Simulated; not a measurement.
Kinetic energies: the exact non-interacting value of the Kohn-Sham orbitals and orbital-free approximations, as 100 (|E| - |E exact|)/|E exact|, negative where the magnitude is too small. Species: Xe [Xe]; Si3+ [Ne] 3s1; Lu+ [Xe] 4f14 6s2; Og [Rn] 5f14 6d10 7s2 7p6. Calculated with a radial shooting solver on a logarithmic mesh with Libxc functionals: non-relativistic Kohn-Sham, PBE, spin-polarised, spherical densities, point nucleus. Every spin shell is full or empty, so the densities are truly spherical. Functionals are evaluated on that one density, not self-consistently.

| functional | Xe | Si3+ | Lu+ | Og |
|---|---|---|---|---|
| exact (hartree) | 7231.63 | 286.738 | 13851.6 | 46322.7 |
| Thomas-Fermi | -5.19 | -7.54 | -4.86 | -4.08 |
| TF + vW/9 | -0.68 | -0.44 | -0.76 | -0.63 |
| TF + vW/5 | +2.92 | +5.23 | +2.52 | +2.13 |
| APBEK | +0.10 | +0.33 | -0.01 | +0.04 |
| revAPBEK | +0.27 | +0.73 | +0.13 | +0.15 |
| Perdew 92 | -0.68 | -0.43 | -0.75 | -0.62 |
| Thakkar | -0.61 | +0.04 | -0.80 | -0.89 |
| LKT | +18.61 | +32.75 | +16.61 | +13.75 |
| PG1 | +14.60 | +26.72 | +12.95 | +10.68 |
| DePristo-Kress | -0.12 | +0.12 | -0.25 | -0.21 |
| Ernzerhof | -0.42 | +0.32 | -0.54 | -0.46 |

Cost: 4 timed runs behind this needed 0.1 to 0.35 s of wall time each, on one thread (processor not recorded).
